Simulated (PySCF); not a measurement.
**15N chemical shifts**

[PySCF 2.14.0 with density-fitted response routines: GFN2-xTB geometry; σ from GIAO-PBE0/pcSseg-1; relativity neglected; isolated molecule; averaged over atoms made equivalent by symmetry, fast rotation or ring inversion; one computed conformer]

Shieldings were converted by a linear fit to measured shifts: 15N: δ = -148.07 − 0.921σ (rms 6.3 ppm, 71 shifts vs CH3NO2, solution or neat liquid). A few per cent of atoms miss by over 2 rms, more outside the fitted compound classes.

(1) Give the 15N shifts of `C/C(C#N)=N/[SiH2]CC=O`, `C=N[Si@H](NC)N(C)[SiH2]C`, `CNC(C)(C)[SiH2][SiH2]CF`, `Nc1cccnc1O[SiH3]`, `CNCC(C)(C)[SiH2][SiH2]F`, `CCNC(C)(C)[SiH2][SiH2]F`.

(2) Match the shifts -319.3, -347.3, -385.1 ppm to `CN(C)C([SiH3])=C=S`, `CNC(C)(C)C[SiH2][SiH2]F`, `CN(C)C(C)(C)[SiH2][SiH2]F`.

## Answers

(1) 
```csv
compound,environment,δ (ppm)
[CH3:1]/[C:2]([C:3]#[N:4])=[N:5]/[SiH2:6][CH2:7][CH:8]=[O:9],N5: imine nitrogen,-8.1
[CH3:1]/[C:2]([C:3]#[N:4])=[N:5]/[SiH2:6][CH2:7][CH:8]=[O:9],N4: nitrile nitrogen,-107.4
[CH2:1]=[N:2][Si@H:3]([NH:4][CH3:5])[N:6]([CH3:7])[SiH2:8][CH3:9],N2: imine nitrogen,-4.6
[CH2:1]=[N:2][Si@H:3]([NH:4][CH3:5])[N:6]([CH3:7])[SiH2:8][CH3:9],"N4: nitrogen bonded to C, Si, H",-357.8
[CH2:1]=[N:2][Si@H:3]([NH:4][CH3:5])[N:6]([CH3:7])[SiH2:8][CH3:9],"N6: nitrogen bonded to C, 2 Si",-364.0
CNC(C)(C)[SiH2][SiH2]CF,amine nitrogen,-335.1
[NH2:1][c:2]1[cH:3][cH:4][cH:5][n:6][c:7]1[O:8][SiH3:9],N6: pyridine-type ring nitrogen,-111.4
[NH2:1][c:2]1[cH:3][cH:4][cH:5][n:6][c:7]1[O:8][SiH3:9],N1: aniline-type nitrogen,-333.9
CNCC(C)(C)[SiH2][SiH2]F,amine nitrogen,-334.1
CCNC(C)(C)[SiH2][SiH2]F,amine nitrogen,-310.4
```

(2) -319.3: CNC(C)(C)C[SiH2][SiH2]F (amine nitrogen); -347.3: CN(C)C(C)(C)[SiH2][SiH2]F (amine nitrogen); -385.1: CN(C)C([SiH3])=C=S (enamine nitrogen).

Time and hardware: 9 timed runs behind this (PBE0/pcSseg-1 NMR shielding; inputs of 16 to 25 atoms) took 52 s to 2.3 min of wall time each (median 1.8 min), on one thread of various Arm Neoverse and Intel Xeon processors. The hosts were shared, so the times are rough.
